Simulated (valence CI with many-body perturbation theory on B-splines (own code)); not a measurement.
**Mt68+ in brief**

Computed by configuration interaction combined with many-body perturbation theory (CI+MBPT): five valence electrons over a frozen Dirac-Fock core [Kr], a basis of 7 s, 7 p, 8 d, 6 f, 4 g, 1 h functions for each j, with the one-electron correlation potential Σ1 (screened to all orders), the two-electron term Σ2, the three-electron term Σ3, Breit, model QED; selected single and double excitations, second order for the rest, scaled by the run's own slope (own B-spline code, finite nucleus).

No measured spectrum was set against this ion. As an estimate, large intervals hold to a few tenths of a per cent, small ones and those within an open d or f shell to about a per cent. The list stops below the first excitations out of the core. Only levels of the ground parity were solved; by the run's estimate the other parity begins above the list, which can be wrong where configurations are misplaced.

Levels are named by their leading jj configuration (3d3/2^4 stands for four electrons in 3d with j = 3/2), which in mixed levels can hold well under half, so a name can repeat and another be missing.

Rates and lifetimes use the calculated energies. Strong lines usually hold to 10 to 20 %, long lifetimes can be off by a factor of two.

Question: What is the ground level?

Answer: (4d3/2^4 4d5/2) J=5/2, composition 29 % 4d5 2D + 21 % 4d5 4P + 21 % 4d5 2F, g = 1.213.

Question: What is the ionisation energy?

Answer: 4925.7 eV; NIST lists 4920 ± 50 eV (theoretical).

Question: How well does LS coupling describe the low levels?

Answer: Among the lowest 10 levels the leading LS term, summed over configurations, holds 40 % on average. For single configurations the figures are 40 % in LS and 99 % in jj coupling. Terms mix most in the J = 5/2 level at 1029500 cm⁻¹, where the leading one holds 28 %.

Timing: the calculation behind this took 66 s of wall time on one thread of Arm Neoverse V2. The host was shared with other jobs.
